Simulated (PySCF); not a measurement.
PBE against CAM-B3LYP for molecules with a metal or metalloid centre: dipole moment.

Values in D, from PySCF. Where two bases are given, the first is that of PBE. CAM-B3LYP is a level with its own limits.

```tsv
system	basis	PBE	CAM-B3LYP	PBE − CAM-B3LYP
Mg(NH2)(SeH) singlet	def2-TZVP	1.70	1.85	-0.16
Be(NH2)(SiMe3) singlet	def2-SVP	2.03	2.14	-0.11
C[Si](O)(O)[GeH3] singlet	def2-TZVP	2.59	2.65	-0.06
[OH][Al]([OH])[Si](O)(O)O singlet	def2-TZVP	2.20	2.47	-0.27
Na(OH) singlet	def2-TZVP	5.83	6.05	-0.22
Al2(mu-OH)2(OH)4 singlet	def2-TZVP	0.04	0.05	0.00
Si(F)(H)(SiH3)2 singlet	def2-TZVP	1.18	1.32	-0.14
[OH][Al]([OH])[O][GeH3] singlet	def2-TZVP	2.30	2.65	-0.35
F[SiH2][SiH2][SiH](F)F singlet	def2-TZVP	2.13	2.42	-0.29
Ge(H)(F)(Vi)2 singlet	def2-TZVP	2.58	2.77	-0.19
[CH3][Al]([CH3])[O][SiH2][O][Al]([OH])[OH] singlet	def2-SVP	1.28	1.20	0.08
In(H)2(SiMe3) singlet	def2-TZVP	2.24	2.17	0.07
CB(C)S[SiH3] singlet	def2-TZVP	1.11	1.22	-0.10
Al(H)(OH)(OtBu) singlet	def2-SVP	1.35	1.34	0.01
C[SiH2]C[SiH2]N(C)C singlet	def2-SVP	1.40	1.31	0.09
isotetrasilane singlet	def2-TZVP	0.12	0.14	-0.03
Al(Me)2(iPr) singlet	def2-SVP	0.34	0.34	0.00
Ga(Me)2(SiMe3) singlet	def2-SVP	0.38	0.39	-0.01
In(Et)(Vi)(OMe) singlet	def2-SVP	2.10	2.34	-0.25
F[SiH](F)[SiH2][SiH](Cl)Cl singlet	def2-TZVP	0.98	1.11	-0.13
Sn(Cl)(SiH3)3 singlet	def2-TZVP	2.59	2.86	-0.27
Bi(Cl)(OH)2 singlet	def2-TZVP	1.25	1.50	-0.26
Cd(OH)(GeH3) singlet	def2-TZVP	1.58	1.73	-0.15
Si(F)2(SH)2 singlet	def2-TZVP	2.20	2.33	-0.13
```

The mean difference from CAM-B3LYP is -0.12 D (median -0.13) and the mean absolute one 0.14 D (median 0.13); PBE lies above in 4 and below in 20 of 24 cases. It is closest for Al(Me)2(iPr) singlet (0.00), Al2(mu-OH)2(OH)4 singlet (0.00), Al(H)(OH)(OtBu) singlet (0.01) and furthest off for [OH][Al]([OH])[O][GeH3] singlet (-0.35), F[SiH2][SiH2][SiH](F)F singlet (-0.29), [OH][Al]([OH])[Si](O)(O)O singlet (-0.27).
